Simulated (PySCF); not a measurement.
A PySCF script (with the pyscf-properties extension) for the NMR shieldings of SMILES [SiH3][C@@H]1CP1, C₂H₇PSi, on a GFN2-xTB geometry:

```python
import basis_set_exchange as bse
import numpy as np
from pyscf import gto, dft
from pyscf.prop import nmr

atoms = """
Si    1.517386   -0.110096    0.224344
C    -0.331539   -0.127621    0.605261
C    -1.338213   -0.415326   -0.472787
P    -1.430669    1.302549    0.180241
H     2.201484    0.726198    1.209541
H     1.998471   -1.492635    0.283469
H     1.713123    0.424600   -1.125944
H    -0.592872   -0.547240    1.574146
H    -0.981993   -0.542394   -1.486319
H    -2.167226   -1.067254   -0.224859
H    -0.582529    1.851890   -0.793056
"""
names = dict.fromkeys(["Si", "C", "P", "H"], "pcSseg-1")
basis = {el: gto.basis.parse(bse.get_basis(n, elements=[el], fmt="nwchem")) for el, n in names.items()}
mol = gto.M(atom=atoms, basis=basis, charge=0, verbose=0)
mf = dft.RKS(mol, xc="PBE0")
mf.grids.level = 2
mf.grids.alignment = dft.numint.BLKSIZE   # the property module wants whole blocks of grid points
mf.conv_tol = 1e-9
mf.kernel()

calc = nmr.RKS(mf)   # GIAO
C = mf.mo_coeff
Co = C[:, mf.mo_occ > 0]
resp = mf.gen_response(singlet=True, hermi=2)
def vind(x):   # induced exchange potential for any number of trial vectors
    d = np.einsum("pi,xij,qj->xpq", C, 2 * x.reshape(-1, C.shape[1], Co.shape[1]), Co, optimize=True)
    return np.einsum("xpq,pi,qj->xij", resp(d - d.transpose(0, 2, 1)), C, Co, optimize=True).ravel()
mo1, _ = nmr.rhf.solve_mo1(calc, with_cphf=vind)
sigma = calc.kernel(mo1)
for i, s in enumerate(sigma):   # ppm
    print("%2d %-2s %9.2f" % (i, mol.atom_pure_symbol(i), np.trace(s) / 3))
```

Question: What does it print?

Answer: 
```
 0 Si    402.65
 1 C     190.90
 2 C     179.17
 3 P     620.82
 4 H      27.31
 5 H      27.10
 6 H      28.48
 7 H      31.67
 8 H      30.61
 9 H      30.52
10 H      32.10
```

These numbers come from an equivalent density-fitted implementation of the same equations, which agrees with the script to about 0.01 ppm for H and up to a few tenths of a ppm for heavy atoms, so last digits may differ.

Size and cost of the density-fitted run: 117 basis functions, 14 s wall time on 1 thread of an Arm Neoverse V1, shared host.
